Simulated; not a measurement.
A nudged elastic band was laid between two geometries of C2H6ClIn + H2 (12 atoms, charge 0, multiplicity 1).

Computed with an electronic-structure code, RKS PBE0-D4/def2-SVP.

```
movable images  : 5
climbing image  : yes
spring          : 0.1 eV/Å²
optimiser       : quadratic models (default)
start path      : through a guess of the saddle point
force threshold : 0.05 eV/Å
iteration limit : 60
end points      : relaxed
```

First end point:

```xyz
12
Properties=species:S:1:pos:R:3
In 0.002 -0.183 -0.224
Cl -0.005 -0.745 2.104
C 2.010 -0.045 -0.970
H 2.422 -1.060 -1.071
H 2.047 0.457 -1.946
H 2.621 0.508 -0.243
C -2.002 -0.020 -0.974
H -2.540 -0.953 -0.757
H -2.508 0.802 -0.447
H -2.021 0.172 -2.055
H 0.081 2.551 0.618
H 0.063 2.116 1.246
```

Last end point:

```xyz
12
Properties=species:S:1:pos:R:3
In 0.021 0.791 -0.449
Cl 0.011 -0.082 2.503
C 1.935 0.027 -1.105
H 1.948 -1.071 -1.039
H 2.110 0.305 -2.156
H 2.754 0.433 -0.495
C -1.910 0.058 -1.095
H -2.154 -0.852 -0.523
H -2.697 0.803 -0.916
H -1.896 -0.205 -2.163
H 0.034 2.226 0.604
H 0.016 1.168 2.112
```

Problem. Which bonds break or form, and what moves?

Solution. Bonds broken: In1–Cl2, H11–H12. Bonds formed: In1–H11, Cl2–H12. C2H6ClIn + H2 becomes C2H7In + ClH.

Problem. Give the energies along the band, and the barrier.

Solution. The run converged. The highest image is number 5 of 0 to 6, 26.8 kcal/mol above the first end and 1.3 kcal/mol above the last; the last end lies 25.5 kcal/mol above the first. The order of the point at the top wasn't checked. The orbitals stay closed-shell, which can raise the energy where a bond breaks towards radicals; this wasn't checked here.

| image | path coordinate (Å) | energy (kcal/mol) | In1–Cl2 (Å) | H11–H12 (Å) | In1–H11 (Å) |
| --- | --- | --- | --- | --- | --- |
| 0 | 0.00 | 0.0 | 2.39 | 0.76 | 2.86 |
| 1 | 0.47 | 0.0 | 2.39 | 0.76 | 2.86 |
| 2 | 0.95 | 0.3 | 2.40 | 0.77 | 2.77 |
| 3 | 1.44 | 3.7 | 2.44 | 0.77 | 2.45 |
| 4 | 1.93 | 15.6 | 2.60 | 0.85 | 2.12 |
| 5 | 2.43 | 26.8 | 2.84 | 1.22 | 1.88 |
| 6 | 3.83 | 25.5 | 3.08 | 1.84 | 1.78 |

Problem. What is the geometry of the highest image?

Solution. 
```xyz
12
Properties=species:S:1:pos:R:3
In 0.010 0.523 -0.465
Cl 0.031 0.235 2.362
C 2.009 -0.028 -1.027
H 2.039 -1.041 -1.448
H 2.389 0.681 -1.777
H 2.654 0.020 -0.138
C -2.000 -0.011 -1.005
H -2.185 -1.060 -0.736
H -2.714 0.630 -0.471
H -2.148 0.104 -2.088
H 0.043 2.113 0.532
H 0.043 1.434 1.541
```

Run time: 2.1 min on 4 threads of Arm Neoverse V1, on a shared host, peak memory 0.3 GiB.
